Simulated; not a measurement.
A nudged elastic band was laid between two geometries of CH₆OSSi (10 atoms, charge 0, multiplicity 1).

Theory: RKS PBE-D4/6-31G*.

| Item | Value |
| --- | --- |
| movable images | 7 |
| climbing image | yes |
| spring | 5.0 eV/Å² |
| optimiser | quadratic models (default) |
| start path | through a guess of the saddle point |
| force threshold | 0.05 eV/Å |
| iteration limit | 53 |
| end points | relaxed |

First end point:

```xyz
10
Properties=species:S:1:pos:R:3
O -0.688 0.741 -1.197
C -0.589 0.709 0.235
Si 0.292 -0.933 0.655
S 2.128 -0.985 -0.478
H -1.032 1.621 -1.449
H 0.006 1.557 0.635
H -1.586 0.741 0.725
H -0.620 -2.080 0.330
H 0.656 -0.995 2.108
H 1.516 -0.426 -1.560
```

Last end point:

```xyz
10
Properties=species:S:1:pos:R:3
O -1.859 0.703 -0.073
C -0.433 0.816 -0.121
Si 0.240 -0.892 0.401
S 2.406 -0.945 0.306
H -2.232 1.586 -0.272
H -0.056 1.077 -1.135
H -0.034 1.584 0.576
H -0.366 -1.952 -0.469
H -0.071 -1.165 1.838
H 2.488 -0.862 -1.050
```

(1) Which bonds break or form, and what moves?

(2) Give the energies along the band, and the barrier.

(3) What is the geometry of the highest image?

(4) What are the harmonic wavenumbers there?

Results:

(1) No bond is made or broken. The dihedral H7–C2–Si3–S4 goes from 175 to -61°.

(2) It converged. The highest image is number 5 of 0 to 8, 10.8 kJ/mol above the first end and 6.3 kJ/mol above the last; the last end lies 4.5 kJ/mol above the first. A vibrational analysis at the climbing image gives one clearly imaginary mode, 84i cm⁻¹: a first-order saddle point.

| image | path coordinate (Å) | energy (kJ/mol) | dihedral H7–C2–Si3–S4 (°) |
| --- | --- | --- | --- |
| 0 | 0.00 | 0.0 | 175 |
| 1 | 0.52 | 0.9 | -173 |
| 2 | 1.04 | 3.4 | -159 |
| 3 | 1.55 | 6.8 | -144 |
| 4 | 2.07 | 9.7 | -129 |
| 5 | 2.59 | 10.8 | -114 |
| 6 | 3.20 | 9.0 | -96 |
| 7 | 3.81 | 6.0 | -79 |
| 8 | 4.42 | 4.5 | -61 |

(3) 
```xyz
10
Properties=species:S:1:pos:R:3
O -1.578 0.628 -0.798
C -0.481 0.843 0.099
Si 0.264 -0.882 0.498
S 2.384 -0.993 0.052
H -1.977 1.504 -0.979
H 0.310 1.489 -0.337
H -0.799 1.325 1.050
H -0.505 -1.923 -0.255
H 0.220 -1.166 1.969
H 2.246 -0.876 -1.297
```

(4) 84i, 158, 207, 264, 291, 450, 504, 618, 673, 753, 817, 865, 893, 1028, 1173, 1185, 1353, 1479, 2186, 2204, 2613, 2904, 2939, 3608 cm⁻¹.

The run took 2.4 min on 1 thread of Arm Neoverse V2 (shared host), peak memory 0.12 GiB.
